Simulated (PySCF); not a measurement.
**GeEtMe3: computed shieldings and shifts**

GeEtMe3, C5H14Ge, point group C1.

Geometry:
```
atom   x (Å)   y (Å)   z (Å)
 Ge1  -0.162  -0.235  -0.413
  C2  -0.123  -0.238   1.552
  C3   0.617   0.944   2.165
  H4   0.332  -1.190   1.876
  H5  -1.168  -0.267   1.907
  H6   0.609   0.912   3.267
  H7   1.673   0.971   1.850
  H8   0.169   1.905   1.866
  C9   1.672  -0.259  -1.101
 H10   2.205   0.664  -0.829
 H11   1.676  -0.344  -2.198
 H12   2.231  -1.113  -0.689
 C13  -1.068   1.381  -1.049
 H14  -1.132   1.382  -2.148
 H15  -0.525   2.286  -0.738
 H16  -2.091   1.438  -0.647
 C17  -1.121  -1.819  -1.048
 H18  -2.149  -1.838  -0.657
 H19  -0.611  -2.738  -0.720
 H20  -1.172  -1.829  -2.147
```

GIAO calculations in PySCF on the PBE0-D3(BJ)/def2-SVP structure: isolated species, non-relativistic, equivalent atoms averaged; basis pcSseg-1 (pcSseg-2 on Ge).

Question: Give the isotropic shieldings (ppm) with B3LYP, PBE, PBE0.

Answer: 
```tsv
atoms	environment	B3LYP	PBE	PBE0
Ge1	germanium bonded to 4 C	1287	1264	1331
C2	carbon bonded to C, Ge, 2 H	166.0	165.9	173.0
C3	carbon bonded to C, 3 H	168.1	169.1	173.9
C9/C13/C17	carbon bonded to Ge, 3 H	182.1	182.7	187.7
H6/H7/H8	hydrogen on a carbon bonded to C	30.27	30.09	30.19
H4/H5	hydrogen on a carbon bonded to C, Ge	30.79	30.52	30.71
H10/H11/H12/H14/H15/H16/H18/H19/H20	hydrogen on a carbon bonded to Ge	31.28	31.09	31.18
HOMO–LUMO gap (eV)	–	8.14	6.65	8.68
```

Question: And the chemical shifts, against references computed in the same way?

Answer: 
```
                              atoms  nucleus, reference  B3LYP   PBE  PBE0
                                 C2            13C, TMS   13.2  14.1  11.4
                                 C3            13C, TMS   11.1  10.9  10.5
                         C9/C13/C17            13C, TMS   -2.8  -2.7  -3.3
                           H6/H7/H8             1H, TMS   1.11  1.11  1.08
                              H4/H5             1H, TMS   0.59  0.68  0.56
H10/H11/H12/H14/H15/H16/H18/H19/H20             1H, TMS   0.11  0.11  0.09
```

Question: Which part of the shielding of Ge1 depends on the functional?

Answer: Diamagnetic: B3LYP 2762, PBE 2762, PBE0 2763 ppm; paramagnetic: B3LYP -1475, PBE -1499, PBE0 -1431 ppm. The diamagnetic part, set mainly by inner electrons, hardly moves; the paramagnetic part goes with low-lying magnetically allowed excitations and carries the spread.

Question: What couplings does PBE/pcJ-1 (pcSseg-1 on Ge) (without the spin–dipole term) give?

Answer: 1J(C9,H10) = 121.7, 1J(C3,H6) = 120.4, 1J(C2,H4) = 119.8, 1J(C2,C3) = 29.2, 2J(H4,H5) = -12.6, 2J(H6,H7) = -12.4, 2J(H10,H11) = -11.8, 2J(C9,C13) = 3.4, 2J(C3,H4) = -3.2, 2J(C2,C9) = 3.1, 2J(C2,H6) = -2.5, 3J(H4,H6) = 8.6 Hz (averaged over equivalent pairs; isotopes 13C, 1H).

Relativistic effects, spin–orbit coupling among them, are left out; they matter for Ge and for the light atoms bonded to it.

Wall-clock times with 20 atoms in the input: B3LYP/pcSseg-1 Ge:pcSseg-2 NMR shielding, 36 s; PBE0/pcSseg-1 Ge:pcSseg-2 NMR shielding, 48 s; PBE/pcSseg-1 Ge:pcSseg-2 NMR shielding, 54 s; PBE/pcJ-1 Ge:pcSseg-1 indirect spin-spin coupling, 69 s. They ran on one thread of Intel Xeon at 2.8 GHz. The times give a sense of scale, and aren't a controlled comparison. The hosts were shared with other jobs, which can slow a run.
